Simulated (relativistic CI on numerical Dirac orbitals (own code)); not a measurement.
Magnetism of Lr4+, 5f13, in a crystal field

Calculated by Dirac-Coulomb-Breit CI, separate exchange-only KLI orbitals for each configuration, model QED, valence Slater integrals scaled by 0.7, one configuration in a parametric crystal field (own radial code).

Field parameters in Wybourne normalisation. The field is a parameter set, without covalency.

S is read from ⟨S²⟩ = S(S + 1).

Powder χT (cm³ K mol⁻¹) by Van Vleck's formula, with temperature-independent terms:

| Field | 2 K | 5 K | 10 K | 20 K | 50 K | 100 K | 200 K | 300 K |
| --- | --- | --- | --- | --- | --- | --- | --- | --- |
| D3d, B20 = 6430, B40 = -1080, B43 = 340, B60 = 310, B63 = -750, B66 = -830 cm⁻¹ | 1.35 | 1.36 | 1.38 | 1.42 | 1.52 | 1.69 | 1.98 | 2.16 |
| D3d, B20 = 5270, B40 = -4550, B43 = -130, B60 = -1560, B63 = 860, B66 = 270 cm⁻¹ | 0.383 | 0.401 | 0.432 | 0.494 | 0.679 | 0.987 | 1.54 | 1.91 |
| D3d, B20 = 110, B40 = 2530, B43 = 5280, B60 = 160, B63 = 790, B66 = 2100 cm⁻¹ | 1.08 | 1.09 | 1.09 | 1.1 | 1.14 | 1.2 | 1.32 | 1.44 |
| D3h, B20 = 1190, B40 = -2280, B60 = 1020, B66 = 2030 cm⁻¹ | 0.898 | 0.914 | 0.94 | 0.992 | 1.15 | 1.41 | 1.85 | 2.11 |
| D4h, B20 = 880, B40 = 50, B44 = 1410, B60 = -70, B64 = 380 cm⁻¹ | 0.928 | 0.973 | 1.05 | 1.2 | 1.59 | 1.92 | 2.19 | 2.33 |
| D4h, B20 = 4160, B40 = 1190, B44 = -1610, B60 = 1380, B64 = 650 cm⁻¹ | 1.33 | 1.34 | 1.35 | 1.37 | 1.43 | 1.54 | 1.76 | 1.94 |

(1) For D4h, B20 = 880, B40 = 50, B44 = 1410, B60 = -70, B64 = 380 cm⁻¹: what effective moment follows at 300 K?

## Answers

(1) μ_eff = √(8χT) = 4.31 μB. The LS value g√(J(J + 1)) of the free ion's 2F°_7/2 level is 4.54 μB.
